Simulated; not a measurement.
Values are calculated unless marked as measured or tabulated.
Numerical settings for neutral neptunium, [Rn] 5f4 6d1 7s2. Level of theory: scalar-relativistic Kohn-Sham, r2SCAN, spin-polarised, spherical densities, finite nucleus; open shells are filled with parallel spins first (spin-orbit coupling, left out, can overturn this in heavy ions); meta-GGA in the generalised Kohn-Sham scheme; Fermi nuclear charge, rms radius 5.7436 fm (a radial shooting solver on a logarithmic mesh with Libxc functionals). The defaults (mesh step 0.008 in ln r, mesh end at 40 bohr or more with all orbitals vanishing there, Anderson mixing 0.5 over 9 steps, residual threshold near 1e-9 with the energy settled to 1e-9 hartree or 1e-11 of itself, here a cap of 70 iterations) give E = -28751.794 hartree and 6d at -2.717 eV in 12 iterations. Run on one thread of a shared host, so times are rough (Arm Neoverse N1): 0.42 s of CPU time, 0.42 s wall, 12 iterations on 2440 mesh points. Changes against that run (0 stands for a change within the tolerance of the run):

[
 {"setting": "mesh step in ln r 0.003", "iterations": "14", "converged": "yes", "E (mhartree)": "0", "e(6d) (meV)": "-0.00692", "CPU (s)": "1.2"},
 {"setting": "mesh step in ln r 0.03", "iterations": "12", "converged": "yes", "E (mhartree)": "-0.11", "e(6d) (meV)": "+0.014", "CPU (s)": "0.14"},
 {"setting": "mesh step in ln r 0.2", "iterations": "2", "converged": "no", "E (mhartree)": "diverged", "e(6d) (meV)": "-", "CPU (s)": "0.01"},
 {"setting": "residual threshold 1e-16", "iterations": "70", "converged": "no", "E (mhartree)": "0", "e(6d) (meV)": "0", "CPU (s)": "1.1"},
 {"setting": "residual threshold 0.01", "iterations": "11", "converged": "yes", "E (mhartree)": "+0.00121", "e(6d) (meV)": "-0.0383", "CPU (s)": "0.4"},
 {"setting": "mixing 1.5", "iterations": "12", "converged": "yes", "E (mhartree)": "0", "e(6d) (meV)": "-0.00923", "CPU (s)": "0.44"},
 {"setting": "linear mixing, mixing 0.05", "iterations": "70", "converged": "no", "E (mhartree)": "+42.9", "e(6d) (meV)": "-31.5", "CPU (s)": "2"},
 {"setting": "linear mixing, mixing 1", "iterations": "5", "converged": "no", "E (mhartree)": "diverged", "e(6d) (meV)": "-", "CPU (s)": "0.29"},
 {"setting": "mixing history 20", "iterations": "12", "converged": "yes", "E (mhartree)": "0", "e(6d) (meV)": "+0.00733", "CPU (s)": "0.42"},
 {"setting": "iteration cap 2", "iterations": "2", "converged": "no", "E (mhartree)": "+1.29e+03", "e(6d) (meV)": "-2e+03", "CPU (s)": "0.1"}
]

No run marked as converged misses the energy by more than 1 mhartree. A mesh that ends early acts as a hard wall.
